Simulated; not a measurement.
Z-matrix (Å, degrees):
```
Si
O 1 1.6824
Si 2 1.6737 1 117.52
O 3 1.6769 2 105.59 1 -55.68
O 3 1.6769 2 105.60 1 55.68
Si 5 1.6772 3 116.86 2 -55.62
O 6 1.6726 5 105.55 3 55.54
O 6 1.6770 7 105.60 1 55.80
Si 8 1.6770 6 116.80 7 -55.48
O 9 1.6726 8 105.59 6 55.48
H 3 1.4645 2 113.27 1 -180.00
H 9 1.4646 10 113.38 1 179.85
H 6 1.4646 7 113.39 1 -179.85
C 1 1.8407 2 114.84 3 180.00
H 14 1.1037 1 107.53 2 57.07
H 14 1.1037 15 106.26 1 114.91
C 14 1.5368 15 111.18 16 121.09
H 17 1.1009 14 111.28 15 -59.07
H 17 1.1012 18 107.81 14 122.12
H 17 1.1012 18 107.81 19 115.77
```
Charge 0, multiplicity 1.

Calculation: the program with frozen-core CCSD(T)/def2-SVP // B3LYP-D3(BJ)/def2-SVP.

- HF energy = -1685.12994 Ha
- MP2 correlation energy = -1.71312 Ha

Task: Estimate the CCSD correlation energy, the (T) correction, the total energy and the T1 diagnostic.

Result: 
- CCSD correlation energy: -1.77507 Ha
- (T) correction: -0.04842 Ha
- CCSD(T) total energy: -1686.95344 Ha
- T1 diagnostic: 0.013
